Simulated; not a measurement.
Gas-phase electronic energies from the program, PBE0-D4/def2-TZVP geometries. CCSD(T)/CBS adds triple-zeta CCSD(T) − MP2 to the extrapolated MP2 energy (def2 sets, frozen cores). This one scheme is used for every species. Functionals use def2-TZVPP. One conformer a species, not always the lowest. Close contacts that the SMILES don't draw, and that count in the energies: Cl···B 2.22 Å in `B[SiH2]CCl`.

Consider the formal exchange of groups at the Si–C bond: `B[SiH2]CCl` + silanol → `B[SiH2][SiH2]O` + `CCl`.

(1) Is it downhill or uphill in electronic energy at CCSD(T)/CBS, and by how much? (Best estimate.)

(2) What do these levels give: BLYP-D4, r2SCAN-D4, r2SCAN0-D4, ωB97M-V, B2PLYP, r2SCAN, r2SCAN0, CAM-B3LYP, RPA@PBE/def2-TZVPP, CCSD/def2-SVP, SCS-MP2/def2-QZVPP, CCSD/CBS(def2)? (Best estimate.)

Largest T1 diagnostic among the species: 0.014.

Results:

(1) Computed: Downhill: ΔE = -11.3 kJ/mol.

(2) The program gave: BLYP-D4 -18.8, r2SCAN-D4 -15.8, r2SCAN0-D4 -14.9, ωB97M-V -4.0, B2PLYP -15.4, r2SCAN -16.1, r2SCAN0 -15.3, CAM-B3LYP -16.4, RPA@PBE/def2-TZVPP -6.9, CCSD/def2-SVP -15.9, SCS-MP2/def2-QZVPP -7.1, CCSD/CBS(def2) -16.5 kJ/mol.

The D4 term adds +4.7 kJ/mol with B3LYP and +2.0 kJ/mol with PBE0; it sums over pairs of atoms, weighted by their polarisabilities, and B3LYP, whose exchange is more repulsive, gets the larger term. From BLYP to BHLYP (50 % exact exchange), in def2-TZVPP and without D4, ΔE moves by +3.4 kJ/mol.

B3LYP here is the variant with VWN-RPA as its local correlation; programs differ in this.

Wall times of runs on species here (5 to 11 atoms): CCSD(T)/def2-SVP single point (4 runs), 0.4 to 4.9 s each; r2SCAN-D4/def2-TZVPP single point (4 runs), 2 to 8.5 s each; PBE0-D4/def2-TZVP relaxation (4 runs), 6 to 49 s each; PBE0-D4/def2-TZVP vibrational analysis (4 runs), 16 s to 3.8 min each. They ran on 2 threads of Arm Neoverse V1 or Arm Neoverse V2 (where recorded). Some hosts were shared with other jobs. The program was a development build.
